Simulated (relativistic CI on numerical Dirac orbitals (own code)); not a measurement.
**One change at a time: Th⁵⁴⁺**

Base calculation: Dirac-Coulomb-Breit CI, orbitals from a KLI potential per configuration, model QED (radiative potential, 1s self-energy scaled to tabulated hydrogen-like ionisation energies), unscaled Slater integrals.

Configuration list (outside the closed core [Ar] 3d10): 4s²4p⁶, 4s²4p⁵4d, 4s²4p⁵4f, 4s4p⁶4d, 4s4p⁶4f, 4p⁶4d4f, 4s²4p⁵5s, 4s²4p⁵5p, 4s²4p⁵5d, 4s4p⁶5s, 4s²4p⁵5f, 4s4p⁶5p, 4s²4p⁵5g, 4s4p⁶5d, 4p⁶4f5s, 4s²4p⁵6s, 4s4p⁶5f, 4s²4p⁵6p, 4s4p⁶5g, 4s²4p⁵6d, 4s²4p⁵6f, 4p⁶4d², 4p⁵4d³, 4p⁵4d²4f, 4p⁵4d²5s, 4p⁵4d²5p, 4p⁶4f², 4p⁵4d4f², 4p⁵4f³, 4p⁵4f²5s, 4p⁵4f²5p, 4p⁶4d5s, 4p⁵4d4f5s, 4p⁵4d5s², 4p⁵4d5s5p. Double excitations out of closed p, d and f shells are left out; levels of such configurations are missing from the list, as are those of other unlisted configurations, and high levels can miss mixing partners. These lack a partner that the ground configuration has and come out too high: 4s²4p⁵5d, 4s²4p⁵5f, 4s²4p⁵5g, 4s²4p⁵6s, 4s²4p⁵6p.

The lowest level and the first level of each name with at least 55 % of one term (blank where a level has no safe partner in the second run):

| Level | Base (eV) | Shift (eV) |
| --- | --- | --- |
| 4s²4p⁶ ¹S0 | 0.000 | 0.000 |
| 4s²4p⁵4d ³P°0 | 206.385 | -0.213 |
| 4s²4p⁵4d ³P°1 | 213.846 | -0.207 |
| 4s²4p⁵4d ³F°3 | 216.482 | +0.047 |
| 4s²4p⁵4d ³F°4 | 266.269 | +0.199 |
| 4s²4p⁵4d ³D°3 | 276.940 | -0.179 |
| 4s²4p⁵4d ³F°2 | 480.507 | +0.259 |
| 4s²4p⁵4f ³D1 | 519.376 | +2.750 |
| 4s²4p⁵4f ³D2 | 527.239 | +1.578 |
| 4s²4p⁵4f ³G4 | 528.703 | -0.103 |
| 4s²4p⁵4f ³G5 | 541.534 | -0.072 |
| 4s²4p⁵4f ³F4 | 550.795 | -0.174 |
| 4s²4p⁵4f ¹D2 | 552.263 | +0.269 |
| 4s4p⁶4d ³D1 | 647.675 | -2.933 |

At this charge energies of transitions that change n are usually good to better than 1 %, and those within a shell (Δn = 0) to a few per cent.

(1) One thing was changed in a second run, which moved the levels as shown. Which?
A. one mean potential for all configurations
B. configuration mixing switched off
C. Breit term removed
D. QED terms removed

Results:

(1) B. Configuration mixing switched off. Without mixing, levels that were pushed by configurations of the same parity and J return to their single-configuration places.

LS names give the leading component of a level, which can be under half, so a name can repeat, a term be missing and a line seem to break the LS rules.

Timing: of two timed runs behind this, the shorter took 3.6 s of wall time and the longer 3.7 s, on one thread of Intel Xeon 6975P-C (Granite Rapids). The hosts were shared, so the times are rough.
